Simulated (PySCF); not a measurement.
Ga2(mu-F)2(F)4 (F₆Ga₂), SMILES [F][Ga]([F])[F].[F][Ga]([F])[F] (of the two monomers; the molecule is their bridged dimer), neutral, multiplicity 1.

Coordinates come from a B3LYP-D3(BJ)/def2-SVP optimisation. The isomer is the one that the SMILES or the coordinates give; other isomers of the formula were not compared.

The numbers are results of PBE/def2-TZVP in PySCF, not measurements.

Question: Estimate the frontier levels, gap, dipole moment. (Estimate from the structure and the level; the computed values follow.)

Answer: 
```json
{
 "highest_occupied_level": "-9.78 eV",
 "lowest_empty_level": "-3.64 eV",
 "orbital_gap": "6.14 eV",
 "dipole_moment": "0.00 D",
 "quadrupole, principal values (traceless, Buckingham form, about the centre of nuclear charge)": "-8.53, -2.40, 10.93 D·Å"
}
```
